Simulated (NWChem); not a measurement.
```json
[
 {"": "A", "SMILES": "C(Br)F", "formula": "CH2BrF", "geometry optimised at": "B3LYP/6-31G* (spherical d)"},
 {"": "B", "SMILES": "[GeH3][SeH]", "formula": "GeH4Se", "geometry optimised at": "PBE0/def2-SVP"},
 {"": "C", "SMILES": "FC1=CCC=C1", "formula": "C5H5F", "geometry optimised at": "PBE0/def2-SVP"},
 {"": "D", "SMILES": "[OH][GeH2][OH]", "formula": "GeH4O2", "geometry optimised at": "B3LYP/6-31G* (spherical d)"}
]
```

Rank by dipole moment, lowest first, as NWChem gives it at B3LYP/6-31G*. Flexible species stand in one conformer each, which need not be the lowest.

D (0.10 D), B (1.30 D), C (1.64 D), A (1.92 D)
